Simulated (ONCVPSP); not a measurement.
**francium (Fr): one change to an ONCV potential, before and after**

francium (Fr), optimised norm-conserving Vanderbilt (ONCV), made with ONCVPSP 4.0.1 (LDA (Perdew-Wang 92), scalar-relativistic). Core [Xe] 4f14 5d10, reference 6s2 6p6 7s0.5 (charge +0.5). Waves: 6s+7s: rc 2.65 bohr, ncon 3, nbas 6, qcut 3.9 1/bohr, 2 projectors; 6p: rc 2.25 bohr, ncon 3, nbas 8, qcut 3.4 1/bohr, 1 projector; d scattering state at 0.02 Ha: rc 2.90 bohr, ncon 4, nbas 8, qcut 3.4 1/bohr, 2 projectors, debl 2.7 Ha. Local part: polynomial inside 1.80 bohr (lpopt 5, dvloc0 0 Ha). Core correction: polynomial model core, fcfact 0.15.

In the d channel the program set the typed energies aside and used 0.050, 2.750 Ha.

Change: p: rc 3.16.

Cutoffs: the cutoffs (Ha) at which the residual kinetic energy of the hardest occupied pseudo-wave falls to 1 and 0.1 mHa per electron; they do not see the model core or the augmentation charge, which bear on the density cutoff. Errors are all-electron minus pseudo energies relative to the spin-unpolarised reference configuration.

**Question.** How do hardness, ghosts and transferability respond?

**Answer.** The potential gets softer (7.2 Ha and 43 Ha → 5.4 Ha and 6.9 Ha); of the 4 tests that both files solve, the error grows in 1 and shrinks in 0 by more than 15 % and 0.3 meV (median size 0.4 → 0.3 meV); neither file shows a bound ghost. A larger radius leaves more room for a smooth pseudo-wave, so fewer plane waves are needed.

```csv
quantity,base,changed
"cutoff, loose",7.2 Ha,5.4 Ha
"cutoff, tight",43 Ha,6.9 Ha
loose cutoff by channel,"s 5.4 Ha, p 7.2 Ha","s 5.4 Ha, p 3.2 Ha"
bound ghosts,none,none
GHOST(+) flags under 300 eV,"s at 16.6 eV, d at 123.3 eV","s at 16.6 eV, d at 123.3 eV"
"error for 6s2 6p6 7s1, meV [ΔE -1.63 eV]",0.0,0.0
"error for 6s2 6p6 7s0, meV [ΔE 2.56 eV]",-0.2,-0.1
"error for 6s2 6p6 7s0 7p1, meV [ΔE 0.10 eV]",+22,+43
"error for 6s2 6p6 6d0.5 7s0.5, meV [ΔE -0.63 eV]",-0.5,-0.6
s: phases at 2.70 bohr within 0.05 rad from the reference energy up to (Ha; the scan ends near 5),0.4,0.4
d: phases at 2.95 bohr within 0.05 rad from the reference energy up to (Ha; the scan ends near 5),n/a,n/a
"rms error of d²Exc/dni dnj with the model core, mHa",0.26,0.36
```

Run times: of two timed runs behind this, the shorter needed 5.6 s of wall time and the longer 5.7 s, on one thread (processor not recorded).
